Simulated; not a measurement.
[Ni(NCMe)(NH3)5]2+ (C₂H₁₈N₆Ni²⁺), relaxed as a triplet with UKS PBE-D4/def2-SVP, starting from the GFN2-xTB (ALPB water) geometry. Force threshold 0.03 eV/Å.

Start:

```xyz
27

Ni    0.369    0.401   -0.093
N    -0.929   -1.140    0.198
C    -1.702   -1.965    0.394
C    -2.653   -2.984    0.635
H    -3.615   -2.539    0.882
H    -2.323   -3.607    1.465
H    -2.764   -3.603   -0.254
N     1.726    2.056   -0.356
H     1.335    2.774   -0.960
H     2.605    1.761   -0.771
H     1.948    2.496    0.533
N    -0.524    0.856   -2.025
H    -0.899    1.800   -2.076
H    -1.292    0.216   -2.210
H     0.139    0.756   -2.788
N     1.344   -0.009    1.810
H     2.356    0.057    1.754
H     1.117   -0.950    2.120
H     1.044    0.629    2.543
N     1.759   -0.946   -1.092
H     1.246   -1.759   -1.423
H     2.483   -1.286   -0.466
H     2.224   -0.537   -1.897
N    -1.055    1.720    0.891
H    -1.349    1.321    1.779
H    -1.894    1.830    0.327
H    -0.693    2.651    1.080
```

```tsv
step	energy (eV)	largest force component (eV/Å)	SCF passes
1	-52307.0175	3.005	47
2	-52307.2058	0.578	24
3	-52307.2375	0.217	24
4	-52307.2401	0.129	25
5	-52307.2415	0.009	26
```

Force components are those of the run's own axes.

End:

Cartesian coordinates in Å:
```
Ni 0.396 0.447 -0.094
N -0.930 -1.101 0.204
C -1.700 -1.964 0.390
C -2.653 -3.030 0.622
H -3.647 -2.607 0.875
H -2.315 -3.672 1.461
H -2.755 -3.658 -0.287
N 1.762 2.081 -0.375
H 1.422 2.818 -1.013
H 2.678 1.810 -0.765
H 1.998 2.586 0.495
N -0.532 0.855 -2.002
H -0.944 1.794 -2.118
H -1.316 0.204 -2.168
H 0.078 0.742 -2.827
N 1.322 -0.006 1.803
H 2.354 0.004 1.821
H 1.062 -0.953 2.120
H 1.051 0.610 2.586
N 1.737 -0.935 -1.075
H 1.215 -1.767 -1.391
H 2.488 -1.318 -0.480
H 2.227 -0.598 -1.919
N -1.026 1.743 0.888
H -1.358 1.339 1.778
H -1.891 1.877 0.341
H -0.723 2.700 1.130
```

By distances, no bond broke or formed. The bond that changes most is C3–C4, from 1.41 to 1.45 Å (atoms count from 1).

No frequencies were taken in this run, so the end may be a saddle point.

Hardware: 4 threads of Arm Neoverse V1 on a shared host. Wall time 32 s.
